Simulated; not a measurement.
Reactions of C₃H₁₀Si₂ (`CC1([SiH3])C[SiH2]1`).

Computed with an electronic-structure code on PBE0-D4/def2-TZVP structures; ΔE is electronic, products minus reactants. CCSD(T)/CBS adds triple-zeta CCSD(T) − MP2 to the extrapolated MP2 energy (def2 sets, frozen cores). This one scheme is used for every species. DFT in def2-TZVPP. Elements past krypton have def2 core potentials. For Br, In, Se outer-core shells are correlated without core-valence functions, which leaves a few kJ/mol of doubt a bond. Scalar relativity is left out up to krypton. Each species was taken in one conformer, which may not be the lowest.

```
                                                                                reaction  r2SCAN-D4 (kJ/mol)  MP2/CBS(def2) (kJ/mol)  PBE-D4 (kJ/mol)
                 `CC1([SiH3])C[SiH2]1` + `S[SiH2]Cl` → `[SiH3]S[SiH2]Cl` + `CC1C[SiH2]1`                 -56                     -54              -55
                   `CC1([SiH3])C[SiH2]1` + `NC[SeH]` → `NC([SiH3])[SeH]` + `CC1C[SiH2]1`                  20                      25               18
`CC1([SiH3])C[SiH2]1` + `[F][Al]1[CH]=[CH]1` → `[F][Al]1[CH]=[C]1[SiH3]` + `CC1C[SiH2]1`                  -5                       1               -5
                     `CC1([SiH3])C[SiH2]1` + `N=C(O)F` → `N=C(F)O[SiH3]` + `CC1C[SiH2]1`                 -53                     -51              -43
          `CC1([SiH3])C[SiH2]1` + `[OH][InH][Br]` → `[SiH3][O][InH][Br]` + `CC1C[SiH2]1`                 -97                     -95              -83
                  `CC1([SiH3])C[SiH2]1` + hydrogen peroxide → silanol + `CC1(O)C[SiH2]1`                -331                    -348             -308
```

(1) Give the CCSD(T)/CBS values in the same order. (An estimate is asked.)

Largest T1 diagnostic: 0.014, for `[F][Al]1[CH]=[CH]1`.

Results:

(1) The calculation gave: -53, 22, -2, -54, -98, -336 kJ/mol.

Wall-clock times of runs on species here (4 to 15 atoms): PBE-D4/def2-TZVPP single point (15 runs), 0.55 to 6 s each; PBE0-D4/def2-TZVPP single point (15 runs), 0.45 to 7.5 s each; r2SCAN-D4/def2-TZVPP single point (15 runs), 1.1 to 9 s each; PBE0-D4/def2-TZVP relaxation (15 runs), 6 s to 2 min each; PBE0-D4/def2-TZVP vibrational analysis (12 runs), 4 s to 3.8 min each; CCSD(T)/def2-TZVPP single point (15 runs), 1.1 s to 10 min each. They ran on 2 to 4 threads of various AMD EPYC, Arm Neoverse and Intel Xeon processors (where recorded). Some hosts were shared, and the program was a development build.
